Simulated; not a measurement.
Gas-phase electronic energies from the program, PBE0-D4/def2-TZVP geometries. CBS: MP2 limit from def2 TZ/QZ plus the TZ coupled-cluster correction, frozen cores. This one scheme is used for every species. DFT in def2-TZVPP. B3LYP here is the variant with VWN-RPA as its local correlation; programs differ in this. Each species was taken in one conformer, which may not be the lowest.

`C=N[CH]([AlH2])[SiH3]` + `OC=S` → `[AlH2][O]C=S` + `C=NC[SiH3]`  (ligand exchange at the Al–C bond)

`C=N[CH]([AlH2])[SiH3]`:

Cartesian coordinates in Å:
```
C 0.915 -2.129 0.161
N 0.224 -1.213 -0.364
C 0.069 0.044 0.301
Al -1.840 0.373 0.690
Si 0.579 1.419 -0.883
H 1.018 -3.080 -0.359
H 1.424 -2.016 1.128
H 0.663 0.147 1.230
H -2.200 1.696 1.489
H -2.948 -0.649 0.212
H -0.444 1.568 -1.959
H 0.647 2.701 -0.132
H 1.894 1.139 -1.515
```

`OC=S`:

Z-matrix (Å, degrees):
```
C
O 1 1.332
S 1 1.605 2 123.8
H 1 1.094 2 113.9 3 180.0
H 2 0.965 1 110.0 3 -180.0
```

`[AlH2][O]C=S`:

Cartesian coordinates in Å:
```
Al -0.576 1.311 0.154
O 0.642 0.090 0.085
C 0.593 -1.210 -0.135
S 1.869 -2.195 -0.158
H -2.063 0.844 -0.087
H -0.046 2.757 0.451
H -0.419 -1.598 -0.310
```

`C=NC[SiH3]`:

Z-matrix (Å, degrees):
```
C
N 1 1.436
Si 1 1.892 2 109.5
H 1 1.095 2 109.0 3 -116.7
H 1 1.102 2 113.6 3 122.8
C 2 1.259 1 118.6 3 -110.8
H 3 1.484 1 110.5 2 -58.1
H 3 1.487 1 109.5 2 62.6
H 3 1.488 1 108.9 2 -178.2
H 6 1.089 2 119.2 1 178.4
H 6 1.099 2 123.3 1 -1.8
```

(1) Is it downhill or uphill in electronic energy at CCSD(T)/CBS, and by how much? (An estimate is asked.)

(2) What do these levels give: PBE-D4, r2SCAN-D4, PBE0-D4, r2SCANh-D4, ωB97X-V, ωB97M-V, BLYP, B3LYP, CAM-B3LYP, LC-ωPBE, MP2/def2-SVP, HF/CBS(def2)? (Best estimate.)

Largest T1 diagnostic among the species: 0.018.

## Answers

(1) Computed: Downhill: ΔE = -135.5 kJ/mol.

(2) Computed: PBE-D4 -117.6, r2SCAN-D4 -129.5, PBE0-D4 -123.9, r2SCANh-D4 -130.9, ωB97X-V -134.8, ωB97M-V -132.5, BLYP -138.5, B3LYP -141.9, CAM-B3LYP -144.8, LC-ωPBE -132.0, MP2/def2-SVP -137.2, HF/CBS(def2) -163.2 kJ/mol.

From PBE to PBE0 (25 % exact exchange), in def2-TZVPP and without D4, ΔE moves by −5.9 kJ/mol. The D4 term adds +5.5 kJ/mol with B3LYP and +3.1 kJ/mol with PBE0; it sums over pairs of atoms, weighted by their polarisabilities, and B3LYP, whose exchange is more repulsive, gets the larger term.

Wall times of runs on species here (5 to 13 atoms): PBE-D4/def2-TZVPP single point (4 runs), 0.95 to 3.6 s each; PBE0-D4/def2-TZVPP single point (4 runs), 1.1 to 3.9 s each; r2SCAN-D4/def2-TZVPP single point (4 runs), 1.6 to 7 s each; B97M-V/def2-TZVPP single point (4 runs), 2.8 to 13 s each; PBE0-D4/def2-TZVP relaxation (4 runs), 11 to 56 s each; PBE0-D4/def2-TZVP vibrational analysis (4 runs), 22 s to 3.3 min each. They ran on 2 to 4 threads of various AMD EPYC, Arm Neoverse and Intel Xeon processors. The hosts were shared, and the program was a development build.
